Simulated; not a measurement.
Saddle point of CH5F2Si (charge -1), singlet ([CH₅F₂Si ([F][CH2][SiH3][F])]⁻ → [CH₅F₂Si ([F][CH2][SiH3][F])]⁻; bonds formed: F1–Si3, C2–F4; bonds broken: F1–C2, Si3–F4), PBE0-D4/def2-TZVPD structure:

```
9
angstrom
F -1.6786 -1.7482 1.3843
C -0.7953 -0.2302 0.0196
Si 0.8091 0.5881 -0.3969
F 0.7805 -0.6879 0.9575
H -1.2003 -1.0884 -0.5017
H -1.5391 0.1827 0.6894
H 0.3944 1.5467 -1.5388
H 1.3754 1.6151 0.5328
H 1.8539 -0.1778 -1.1461
```

Energies are electronic, without zero-point energy. Barriers and step energies count from the start structure reached by relaxing down the imaginary mode; all methods use the PBE0-D4 structures, on which another method's saddle can fall below an end. Computed with an electronic-structure code (basis: def2-TZVPPD, with def2-QZVPPD for the basis limit); correlated methods freeze the cores. B3LYP uses VWN-RPA correlation. Extrapolation: Hartree–Fock as exp(−7.88 √X), correlation as X^−2.97.

```csv
method,barrier (kcal/mol),step energy (kcal/mol)
SPW92,65.71,0.64
PBE-D4,60.20,0.41
BLYP-D4,55.98,0.20
r2SCAN-D4,65.00,0.34
B97M-V,67.20,0.75
PBE0-D4,70.55,0.34
B3LYP-D4,64.83,0.12
r2SCAN0-D4,72.91,0.30
BHLYP-D4,73.53,-0.01
CAM-B3LYP-D4,68.81,-0.10
wB97X-V,?,-0.15
wB97M-V,69.63,-0.05
B2PLYP,66.96,-0.04
PBE-QIDH,75.29,0.17
RPA on PBE,?,-0.26
HF,?,-0.16
MP2,74.01,0.01
CCSD,75.00,-0.05
CCSD(T),71.90,-0.01
```

Question: Fill in the withheld barriers. (To be estimated.)

Answer: By the calculation: HF 78.38; wB97X-V 70.53; RPA on PBE 66.13 kcal/mol. Each is the energy of the saddle less that of the start structure, by the same method.

For comparison, the barrier by CCSD(T) at an estimated basis limit (MP2 extrapolated from triple and quadruple zeta, plus CCSD(T) − MP2 in triple zeta) is 72.20 kcal/mol.

No T1 diagnostic of these runs exceeds 0.028.

Labels in which every atom is bracketed show which atoms are joined, not bond orders.

For scale, one of the runs: CCSD(T)/def2-TZVPPD, 250 basis functions, launched by `dft run in.yaml --threads 4 --pin off --events-out ev --progress --plain --max-ram 9574MiB`. Hardware: 4 CPU threads of an Arm Neoverse V1, shared host. Wall time 2.3 min; peak host memory 5.4 GiB.
